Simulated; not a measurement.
Reactions of C3H2N2, SMILES `N#CCC#N`.

Program: an electronic-structure code. Geometries: PBE0-D4/def2-TZVP. ΔE: electronic, gas phase. CBS: MP2 limit from def2 TZ/QZ plus the TZ coupled-cluster correction, frozen cores. This one scheme is used for every species. Elements past krypton have def2 core potentials. For Ge, In, Se outer-core shells are correlated without core-valence functions, which leaves a few kJ/mol of doubt a bond. Scalar relativity is left out up to krypton. Each species was taken in one conformer, which may not be the lowest.

```json
{"reaction": "`N#CCC#N` + `C[SiH2]C` → `C[SiH](C)C#N` + acetonitrile", "HF/CBS(def2) (kcal/mol)": "-24.9", "CCSD(T)/CBS(def2) (kcal/mol)": "-24.7"}
{"reaction": "`N#CCC#N` + `[CH3][GeH]([CH3])[CH3]` → `[CH3][Ge]([CH3])([CH3])[C]#N` + acetonitrile", "HF/CBS(def2) (kcal/mol)": "-23.6", "CCSD(T)/CBS(def2) (kcal/mol)": "-22.9"}
{"reaction": "`N#CCC#N` + `OCO` → `N#COCO` + acetonitrile", "HF/CBS(def2) (kcal/mol)": "7.4", "CCSD(T)/CBS(def2) (kcal/mol)": "10.2"}
{"reaction": "`N#CCC#N` + dimethyl ether → `COCCC#N` + `C#N`", "HF/CBS(def2) (kcal/mol)": "-0.5", "CCSD(T)/CBS(def2) (kcal/mol)": "-2.5"}
{"reaction": "`N#CCC#N` + H₂Se → `N#CC[SeH]` + `C#N`", "HF/CBS(def2) (kcal/mol)": "6.0", "CCSD(T)/CBS(def2) (kcal/mol)": "3.7"}
{"reaction": "`N#CCC#N` + `COC=O` → `COC(=O)CC#N` + `C#N`", "HF/CBS(def2) (kcal/mol)": "-2.0", "CCSD(T)/CBS(def2) (kcal/mol)": "-3.5"}
{"reaction": "`N#CCC#N` + `[OH][InH][F]` → `N#C[O][InH][F]` + acetonitrile", "HF/CBS(def2) (kcal/mol)": "-4.5", "CCSD(T)/CBS(def2) (kcal/mol)": "1.6"}
```

Largest T1 diagnostic: 0.017, for `N#C[O][InH][F]`.

Wall times of runs on species here (3 to 15 atoms): PBE0-D4/def2-TZVP relaxation (17 runs), 1.3 to 42 s each on 2 to 4 threads, plus one NVIDIA H100 GPU for 2 of the runs; PBE0-D4/def2-TZVP vibrational analysis (14 runs), 3.6 s to 6 min each on 2 to 4 threads, plus one NVIDIA H100 GPU for 2 of the runs. They ran on various AMD EPYC, Arm Neoverse and Intel Xeon processors (where recorded). Some hosts and some GPUs were shared with other jobs. The program was a development build.
